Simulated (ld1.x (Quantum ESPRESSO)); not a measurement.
# Pa (Z = 91): variants of one TM semilocal potential

Base potential:

| Quantity | Value |
| --- | --- |
| Element | Pa |
| Generator | ld1.x (Quantum ESPRESSO) 7.5 |
| Type | norm-conserving Troullier–Martins (semilocal form) |
| Functional | PBE |
| Relativity | scalar-relativistic |
| Frozen core | [Rn] |
| Valence charge | 5 |
| Reference configuration | 5f2 6d1 7s0 7p0 (charge +2) |
| Partial waves | 7s (bound, empty): rc 3.35 bohr; 7p (bound, empty): rc 4.20 bohr; 5f (bound): rc 1.10 bohr; 6d (bound): rc 2.55 bohr |
| Local potential | the d channel |
| Core correction | none |

All-electron outer shells of the reference configuration (PBE, scalar-relativistic, ld1.x):

| shell | level (eV) | outermost node (bohr) | outermost maximum (bohr) |
| --- | --- | --- | --- |
| 6s | -58.54 | 0.80 | 1.39 |
| 6p | -35.20 | 0.91 | 1.65 |
| 5f | -15.08 | 0.45 | 1.11 |
| 7s | -14.63 | 1.78 | 3.28 |
| 6d | -14.00 | 1.10 | 2.34 |
| 7p | -9.99 | 2.20 | 4.16 |

Cutoffs, loose and tight: the cutoffs (Ry, on a coarse ladder) from which the occupation-weighted sum of valence levels, in a spherical-Bessel basis at the reference potential, stays within 10 and 1 mRy of its value at 400 Ry. They do not see the model core or the augmentation charge, which bear on the density cutoff. Test errors are all-electron minus pseudo excitation energies from the reference, over the configurations 5f2 6d1 7s2 7p0; 5f2 6d1 7s1 7p0; 5f2 6d0 7s0 7p0; 5f1 6d1 7s2 7p0; 5f2 6d0 7s2 7p0; 5f2 6d1 7s1.5 7p0; 5f1 6d0 7s0 7p0. A dash means not determined; rows that change the core or the reference have their own tests.

Cutoffs are not given where the Bessel-basis levels miss the radial ones by over 6 mRy, ghosts where they miss by over 20 mRy; a channel whose overlap is not positive is not tested.

A semilocal file is local in each channel, so a ghost entry of none says nothing of the separable form that plane-wave codes build from it.

```tsv
change	outcome	cutoff, loose	cutoff, tight	bound ghosts	largest test error (meV)
base	generated	140 Ry	160 Ry	none	+525
wave 5f (bound): rc 1.10 bohr becomes 5f (bound): rc 0.74 bohr	generated	–	–	not determined	+524
wave 5f (bound): rc 1.10 bohr becomes 5f (bound): rc 0.80 bohr	generated	over 300 Ry	over 300 Ry	none	+525
wave 5f (bound): rc 1.10 bohr becomes 5f (bound): rc 0.98 bohr	generated	160 Ry	200 Ry	none	+525
wave 5f (bound): rc 1.10 bohr becomes 5f (bound): rc 1.08 bohr	generated	140 Ry	160 Ry	none	+525
wave 5f (bound): rc 1.10 bohr becomes 5f (bound): rc 1.14 bohr	generated	120 Ry	160 Ry	none	+525
wave 5f (bound): rc 1.10 bohr becomes 5f (bound): rc 1.30 bohr	generated	110 Ry	140 Ry	none	+525
wave 5f (bound): rc 1.10 bohr becomes 5f (bound): rc 1.42 bohr	generated	100 Ry	120 Ry	none	+525
wave 5f (bound): rc 1.10 bohr becomes 5f (bound): rc 1.54 bohr	generated	90 Ry	110 Ry	none	+525
```

(1) What comes out with this change to the base: wave 5f (bound): rc 1.10 bohr becomes 5f (bound): rc 1.62 bohr?

## Answers

(1) outcome: generated; cutoff, loose: 90 Ry; cutoff, tight: 100 Ry; bound ghosts: none; largest test error (meV): +525.

Reading the sweep of the f radius (base included, trends over the rows without a ghost): The loose cutoff falls from 160 Ry at 0.98 to 90 Ry at 1.62 bohr. A larger radius leaves more room for a smooth pseudo-wave, so fewer plane waves are needed; a smaller one forces it to follow the all-electron wave where it bends sharply. The median size of the test errors (rows with all tests solved) stays near 303.4 meV.

Time and hardware: 10 timed runs behind this took 1.7 to 1.8 s of wall time each (median 1.8 s), on one thread (processor not recorded).
